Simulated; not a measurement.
Rg, configuration [Rn] 5f14 6d10 7s1 (a chosen configuration; the ground configuration is not known). Calculated with a radial shooting solver on a logarithmic mesh with Libxc functionals: Dirac Kohn-Sham, revPBE, spin-unpolarised, spherical densities, finite nucleus; Fermi nuclear charge, rms radius 6.05 fm (estimated from 0.836 A^(1/3) + 0.57 fm).

Unscreened Slater integrals over Kohn-Sham orbitals (hartree). Large and small components are both included. Empty in this configuration: 7p1/2.

F0(6d5/2,6d5/2): 0.46938
F2(6d5/2,6d5/2): 0.24201
F4(6d5/2,6d5/2): 0.15943
F0(6d5/2,6d3/2): 0.49113
F2(6d5/2,6d3/2): 0.25345
G2(6d5/2,6d3/2): 0.25185
G4(6d5/2,6d3/2): 0.16661
F0(6d5/2,7s1/2): 0.39197
G2(6d5/2,7s1/2): 0.14914
F0(6d5/2,6p3/2): 0.55303
F2(6d5/2,6p3/2): 0.26401
G1(6d5/2,6p3/2): 0.29824
G3(6d5/2,6p3/2): 0.18617
F0(6d5/2,7p1/2): 0.30962
G3(6d5/2,7p1/2): 0.067970
F0(6d3/2,6d3/2): 0.51617
F2(6d3/2,6d3/2): 0.26932
F0(6d3/2,7s1/2): 0.40314
G2(6d3/2,7s1/2): 0.13273
F0(6d3/2,6p3/2): 0.58981
F2(6d3/2,6p3/2): 0.29535
G1(6d3/2,6p3/2): 0.35281
G3(6d3/2,6p3/2): 0.22009
F0(6d3/2,7p1/2): 0.31506
G1(6d3/2,7p1/2): 0.083445
F0(7s1/2,7s1/2): 0.35108
F0(7s1/2,6p3/2): 0.43018
G1(7s1/2,6p3/2): 0.059486
F0(7s1/2,7p1/2): 0.28989
G1(7s1/2,7p1/2): 0.17688
F0(6p3/2,6p3/2): 0.71031
F2(6p3/2,6p3/2): 0.38842
F0(6p3/2,7p1/2): 0.32723
G2(6p3/2,7p1/2): 0.020066
F0(7p1/2,7p1/2): 0.25234

Cost: the run behind this took 0.42 s of wall time on one thread (processor not recorded).
